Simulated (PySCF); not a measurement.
# Two structures, one formula

The two ends of one reaction step of CH6ClNSi, singlet (PBE0-D4/def2-TZVP).

A:

Si1  (-0.852, 1.542, 0.434)
N2  (-0.095, -0.054, -0.527)
C3  (0.079, -1.234, 0.333)
H4  (-0.703, -0.267, -1.314)
H5  (-0.668, 2.308, -0.877)
Cl6  (1.110, 1.999, 1.217)
H7  (0.800, 0.244, -0.907)
H8  (0.752, -0.965, 1.145)
H9  (-0.889, -1.500, 0.757)
H10  (0.489, -2.080, -0.220)
(Å)

B:

```xyz
10
angstrom
Si -0.8464 1.0732 -0.1569
N 0.4148 0.0016 -0.5336
C 0.6799 -1.2212 0.1985
H -2.0968 0.2996 0.0085
H -0.9143 2.0962 -1.2231
Cl -0.6110 2.1009 1.6303
H 1.2264 0.3794 -0.9976
H 1.3643 -1.0778 1.0425
H -0.2571 -1.6159 0.5985
H 1.0991 -1.9854 -0.4612
```

PySCF 2.14 with density fitting (its default auxiliary sets; JK sets also for MP2 and CCSD(T)); basis: def2-TZVPP; cores frozen in the correlated methods. B3LYP uses VWN-RPA correlation.

(1) Which structure is lower at CCSD(T), and by how much? (An estimate is asked for; the value comes from the calculation.)

T1 diagnostic: at most 0.011.

Answers

(1) By the calculation: B, by 30.78 kcal/mol (electronic energy, against the other). By their contacts, A is CH₆ClNSi ([CH3][NH2][SiH][Cl]) and B is CH₆ClNSi ([CH3][NH][SiH2][Cl]).

All methods give the same order:

```
   method  E(B) − E(A) (kcal/mol)
    SPW92                  -27.24
   PBE-D4                  -27.53
r2SCAN-D4                  -32.38
  PBE0-D4                  -29.94
 B3LYP-D4                  -30.25
 BHLYP-D4                  -32.96
  wB97M-V                  -29.58
       HF                  -36.66
      MP2                  -33.34
     CCSD                  -31.49
  CCSD(T)                  -30.78
```

Labels in which every atom is bracketed show which atoms are joined, not bond orders.

For scale, one of the runs: CCSD(T)/def2-TZVPP, 230 basis functions, launched by `OMP_NUM_THREADS=4 python run.py`. Hardware: 4 CPU threads of an Intel Xeon, shared host. Wall time 15 min; peak host memory 3.9 GiB.
